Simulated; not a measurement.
All-electron atom: Dy I in [Kr] 4d10 4f10 5s1 5p6 6s2 7s1 (not the ground configuration). Calculated with a radial shooting solver on a logarithmic mesh with Libxc functionals: scalar-relativistic Kohn-Sham, PBEsol, spin-polarised, spherical densities, point nucleus; open shells are filled with parallel spins first (spin-orbit coupling, left out, can overturn this in heavy ions).

Unscreened Slater integrals over Kohn-Sham orbitals (cm^-1). They are taken over the spin-up orbitals. Empty in this configuration: 6p.

\begin{tabular}{lr}
integral & value \\ \hline
F0(7s,7s) & 21730 \\
F0(7s,6s) & 26857 \\
G0(7s,6s) & 1223.1 \\
F0(7s,4f) & 28680 \\
G3(7s,4f) & 319.88 \\
F0(7s,5p) & 28260 \\
G1(7s,5p) & 580.78 \\
F0(7s,6p) & 25933 \\
G1(7s,6p) & 3749.3 \\
F0(6s,6s) & 57091 \\
F0(6s,4f) & 74336 \\
G3(6s,4f) & 2858.5 \\
F0(6s,5p) & 70793 \\
G1(6s,5p) & 5620.3 \\
F0(6s,6p) & 47819 \\
G1(6s,6p) & 28343 \\
F0(4f,4f) & 246750 \\
F2(4f,4f) & 114810 \\
F4(4f,4f) & 71549 \\
F6(4f,4f) & 51338 \\
F0(4f,5p) & 158000 \\
F2(4f,5p) & 55015 \\
G2(4f,5p) & 29751 \\
G4(4f,5p) & 22726 \\
F0(4f,6p) & 56428 \\
F2(4f,6p) & 6334.6 \\
G2(4f,6p) & 1645.7 \\
G4(4f,6p) & 1477.2 \\
F0(5p,5p) & 132320 \\
F2(5p,5p) & 71254 \\
F0(5p,6p) & 54497 \\
F2(5p,6p) & 11573 \\
G0(5p,6p) & 2145.3 \\
G2(5p,6p) & 2865.3 \\
F0(6p,6p) & 42234 \\
F2(6p,6p) & 22384 \\
\end{tabular}

Derived for the open shells (J is the average intra-shell exchange parameter used in DFT+U). 4f: F4/F2 = 0.623, F6/F2 = 0.447, J = (286 F2 + 195 F4 + 250 F6)/6435 = 9265 cm^-1.

Timing: the calculation behind this took 0.34 s (wall time) on one thread (processor not recorded).
